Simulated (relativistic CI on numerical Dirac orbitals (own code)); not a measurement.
## One change at a time: Pu I

Base calculation: Dirac-Coulomb-Breit CI, KLI orbitals optimised for each configuration, model QED (radiative potential, 1s self-energy scaled to tabulated hydrogen-like ionisation energies), valence Slater integrals scaled by 0.85, P86 correlation energy added to each configuration.

Configuration list (outside the closed core [Rn]): 5f⁶7s², 5f⁵7s²7p, 5f⁵7s²8s, 5f⁵7s²9s, 5f⁵7s8s². The list is cut by size and lacks configurations that can hold low levels.

The lowest level and the first level of each name with at least 55 % of one term (blank where a level has no safe partner in the second run):

| Level | Base (cm⁻¹) | Shift (cm⁻¹) |
| --- | --- | --- |
| 5f⁶7s² ⁷F0 | 0.0 | 0.0 |
| 5f⁶7s² ⁷F1 | 1794.6 | -1794.6 |
| 5f⁶7s² ⁷F2 | 3748.8 | -3748.8 |
| 5f⁶7s² ⁷F3 | 5580.1 | -5580.1 |
| 5f⁶7s² ⁷F4 | 7240.8 | -7240.8 |
| 5f⁵7s²7p ⁷I3 | 8488.9 |  |
| 5f⁶7s² ⁷F5 | 8694.8 | -8694.8 |
| 5f⁶7s² ⁷F6 | 9799.9 | -9799.9 |
| 5f⁵7s²7p ⁷I4 | 11530.2 |  |
| 5f⁵7s²7p ⁷G1 | 13427.5 |  |
| 5f⁵7s²7p ⁷I5 | 14398.5 |  |
| 5f⁶7s² ⁵D2 | 17496.6 | -2722.3 |
| 5f⁶7s² ⁵D3 | 20819.4 |  |
| 5f⁶7s² ⁵L8 | 21301.9 | -4602.4 |

For a near-neutral ion this model can misplace configurations by up to about 10,000 cm⁻¹ (more where the count of f electrons changes) and terms by 10 to 25 % of their spread. Rates follow the energies as ν³ (E1, M1) or ν⁵ (E2), so they and the lifetimes can be off by large factors. The fine structure of a lone outer electron comes out too small, for d and f at times inverted, and misplaced configurations move strength between like terms. 6 of the 37 excited levels that our extract of the measured tables holds in this range could be paired (the sources list more); they are missed by 497 cm⁻¹ on average and 564 at most, and levels without a partner can miss by more. Some levels of the ground configuration have no partner and can miss by 10 % or more.

Question: One thing was changed in a second run, which moved the levels as shown. Which?
A. only the first configuration
B. Slater integrals left unscaled
C. configuration mixing switched off
D. Breit term removed
E. non-relativistic limit
F. valence Slater integrals scaled by 0.75
G. QED terms removed

Answer: E. Non-relativistic limit. Without relativity the fine structure collapses and s electrons lose their extra binding.

LS names give the leading component of a level, which can be under half, so a name can repeat, a term be missing and a line seem to break the LS rules.

Cost: of two timed runs behind this, the shorter needed 2.2 s of wall time and the longer 3 s, on one thread (processor not recorded).
